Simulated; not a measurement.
`C=[N][Al]([SiH3])[SiH3]` + `C[NH][GeH3]` → `C[N]([SiH3])[GeH3]` + `C=[N][AlH][SiH3]` at 298.15 K and 1 bar (cleavage of the Si–Al bond).

Computed with an electronic-structure code on PBE0-D4/def2-TZVP structures; ΔE is electronic, products minus reactants. CCSD(T)/CBS is the MP2 limit (def2-TZVPP, def2-QZVPP) plus CCSD(T) − MP2 in def2-TZVPP, frozen cores. For Ge outer-core shells are correlated without core-valence functions, which leaves a few kJ/mol of doubt a bond. Scalar relativity is left out up to krypton. Each species was taken in one conformer, which may not be the lowest.

| species | CCSD(T)/CBS energy (Eh) | H − E (kJ/mol) | S (J/(mol·K)) |
| --- | --- | --- | --- |
| `C=[N][Al]([SiH3])[SiH3]` | -917.72125 | 237.7 | 428.0 |
| `C[NH][GeH3]` | -2173.06430 | 220.1 | 309.9 |
| `C[N]([SiH3])[GeH3]` | -2463.36560 | 265.9 | 367.3 |
| `C=[N][AlH][SiH3]` | -627.43666 | 183.1 | 357.6 |

H − E and S are ideal-gas, rigid-rotor, harmonic terms from PBE0-D4/def2-TZVP, for one conformer and one mirror image of each species. 1 Eh = 2625.50 kJ/mol, R = 8.31446 J/(mol·K).

By hand: ΔE, ΔH, ΔS and ΔG.

ΔE = (-2463.36560) + (-627.43666) − (-917.72125) − (-2173.06430) = -0.01671 Eh = -43.9 kJ/mol. Δ(H − E) = 265.9 + 183.1 − 237.7 − 220.1 = -8.8, so ΔH = -52.7 kJ/mol. ΔS = 367.3 + 357.6 − 428.0 − 309.9 = -13.0 J/(mol·K). ΔG = -52.7 − 298.15 × (-13.0)/1000 = -48.8 kJ/mol.

By hand: the equilibrium constant, and the temperature at which ΔG would vanish if ΔH and ΔS stayed fixed.

log₁₀ K = −ΔG/(RT ln 10) = 8.5. ΔG = 0 at ΔH/ΔS = 4054 K, far beyond where these terms or the molecules hold.

The number of gas molecules stays the same, so ΔS is small and ΔH decides. A doubt of 5 kJ/mol in ΔE shifts log₁₀ K by 0.9 here. Other conformers and mirror images would add mixing entropy, several J/(mol·K) or more a flexible species. Modes under 60 cm⁻¹, often nearly free rotors, make the harmonic entropy too high. These are equilibria of isolated gas molecules and say nothing of rates. Largest T1 diagnostic: 0.016 (customary marks: 0.02 for closed shells, 0.045 for open ones).

Wall-clock times of runs on species here (10 to 13 atoms): PBE0-D4/def2-TZVPP single point (4 runs), 2.9 to 20 s each; MP2/def2-QZVPP single point (4 runs), 20 to 84 s each; CCSD(T)/def2-TZVPP single point (4 runs), 43 s to 8.2 min each; PBE0-D4/def2-TZVP relaxation (4 runs), 31 s to 7.6 min each; PBE0-D4/def2-TZVP vibrational analysis (4 runs), 2.1 to 9.5 min each. They ran on 2 to 4 threads of various AMD EPYC, Arm Neoverse and Intel Xeon processors (where recorded). Some hosts were shared with other jobs. The program was a development build.
